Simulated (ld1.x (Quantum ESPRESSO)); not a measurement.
# cerium: TM semilocal pseudisation with PBE, non-relativistic reference atom.

ld1.x (Quantum ESPRESSO) 7.5 input, shortened:

```
&input
   title='Ce', zed=58., rel=0, dft='PBE', iswitch=3,
   config='[Xe] 4f1 5d1 6s0 6p0'
 /
 &inputp
   pseudotype=1, tm=.true., lloc=2,
   nlcc=.true., rcore=1.20
 /
4
6S  1  0   0.00   0.00  3.60  3.60  0.0
5P  2  1   6.00   0.00  2.60  2.60  0.0
4F  4  3   1.00   0.00  1.50  1.50  0.0
5D  3  2   1.00   0.00  3.50  3.50  0.0
 &test
   configts(1)='4f1 5p6 5d1 6s0 6p0'
 /
```

All-electron outer shells of the reference configuration (PBE, non-relativistic, ld1.x):

```
shell  level (eV)  outermost node (bohr)  outermost maximum (bohr)
   4d     -126.63                   0.31                      0.66
   5s      -49.59                   0.79                      1.44
   5p      -35.41                   0.82                      1.57
   4f      -21.39                      –                      0.69
   5d      -15.32                   0.91                      2.04
   6s      -13.11                   1.88                      3.50
   6p       -9.95                   2.11                      4.11
```

Q: Does the generator finish with these settings?

A: Yes, a potential is produced.

Q: Estimate the cutoffs (Ry, on a coarse ladder) from which the occupation-weighted sum of valence levels, in a spherical-Bessel basis at the reference potential, stays within 10 and 1 mRy of its value at 400 Ry.

A: 140 Ry and 160 Ry.

Q: Which valence shell sets the plane-wave cutoff?

A: 4f: its level needs 160 Ry to come within 1 mRy, against 18 Ry for 5p.

Its largest configuration-test error is -430 meV (4f0 5p6 5d2 6s2 6p0). 1 of 7 tests not solved or not reliable. Not counted: 4f1 5p6 5d1 6s0 6p2 (solver errors, printed error -21.7 eV).

Time and hardware: the calculation behind this needed 2 s (wall time) on one thread (processor not recorded).
